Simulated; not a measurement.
Ni2+, configuration [Ar] 3d7.5 4p0.5 (fractional occupations, a model configuration). Method: scalar-relativistic Kohn-Sham, HCTH/407, spin-unpolarised, spherical densities, finite nucleus; Fermi nuclear charge, rms radius 3.7757 fm; computed with a radial shooting solver on a logarithmic mesh with Libxc functionals.

Unscreened Slater integrals over Kohn-Sham orbitals (cm^-1). Empty in this configuration: 4s.

\begin{tabular}{lr}
integral & value \\ \hline
F0(4p,4p) & 70065 \\
F2(4p,4p) & 37046 \\
F0(4p,3d) & 90142 \\
F2(4p,3d) & 19464 \\
G1(4p,3d) & 8080.5 \\
G3(4p,3d) & 6775.8 \\
F0(4p,3p) & 91431 \\
F2(4p,3p) & 16017 \\
G0(4p,3p) & 3939.5 \\
G2(4p,3p) & 4501.5 \\
F0(4p,3s) & 91701 \\
G1(4p,3s) & 4494.2 \\
F0(4p,4s) & 76260 \\
G1(4p,4s) & 49910 \\
F0(3d,3d) & 220340 \\
F2(3d,3d) & 101550 \\
F4(3d,3d) & 63106 \\
F0(3d,3p) & 236440 \\
F2(3d,3p) & 111470 \\
G1(3d,3p) & 137830 \\
G3(3d,3p) & 83581 \\
F0(3d,3s) & 241180 \\
G2(3d,3s) & 104590 \\
F0(3d,4s) & 107160 \\
G2(3d,4s) & 12434 \\
F0(3p,3p) & 256750 \\
F2(3p,3p) & 128370 \\
F0(3p,3s) & 262160 \\
G1(3p,3s) & 173630 \\
F0(3p,4s) & 109220 \\
G1(3p,4s) & 6911.3 \\
F0(3s,3s) & 268060 \\
F0(3s,4s) & 109640 \\
G0(3s,4s) & 4980.6 \\
F0(4s,4s) & 84970 \\
\end{tabular}

Derived for the open shells (J is the average intra-shell exchange parameter used in DFT+U). 3d: Racah B = F2/49 - 5 F4/441 = 1357 cm^-1, C = 35 F4/441 = 5008 cm^-1, C/B = 3.69, F4/F2 = 0.621, J = (F2 + F4)/14 = 11760 cm^-1. 4p: J = F2/5 = 7409 cm^-1.

Run time: the run behind this took 0.17 s of wall time on one thread (processor not recorded).
